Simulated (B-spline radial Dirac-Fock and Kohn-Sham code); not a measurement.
5p3/2 photoionisation of Es³⁺ near threshold

System: the Es³⁺ ion in the configuration [Rn] 5f10. The computed 5p3/2 threshold is 305.6 eV; without correlation, outer thresholds are uncertain by 1 to 2 eV. With an open shell the threshold is an average over the terms of the final ion.

The computed values come from a B-spline atomic structure program: independent-particle photoionisation in a Dirac-Hartree-Slater potential with a Latter tail, all multipoles, thresholds from Dirac-Fock ΔSCF. Interchannel coupling and autoionising resonances are not included, so magnitudes near threshold are approximate.

Question: How do σ and β run from threshold to 400 eV kinetic energy?

Answer: The cross section shows no minimum in this range. It is largest at the lowest energy, 0.290 Mb. β ranges from -0.71 (at 21.9 eV) to 0.34.

```
kinetic energy (eV)  σ (Mb)      β
                1.5   0.290  -0.61
                1.9   0.290  -0.61
                2.3   0.289  -0.62
                2.9   0.288  -0.63
                3.7   0.287  -0.63
                4.6   0.286  -0.64
                5.7   0.284  -0.65
                7.2   0.282  -0.66
                9.0   0.279  -0.66
               11.2   0.276  -0.67
               14.0   0.273  -0.68
               17.5   0.267  -0.70
               21.9   0.260  -0.71
               27.4   0.253  -0.71
               34.2   0.246  -0.70
               42.8   0.237  -0.70
               53.5   0.228  -0.68
               66.9   0.218  -0.65
               83.7   0.207  -0.59
              104.7   0.195  -0.52
              130.9   0.182  -0.42
              163.6   0.168  -0.30
              204.6   0.153  -0.16
              255.8   0.138   0.00
              319.9   0.123   0.17
              400.0   0.107   0.34
```
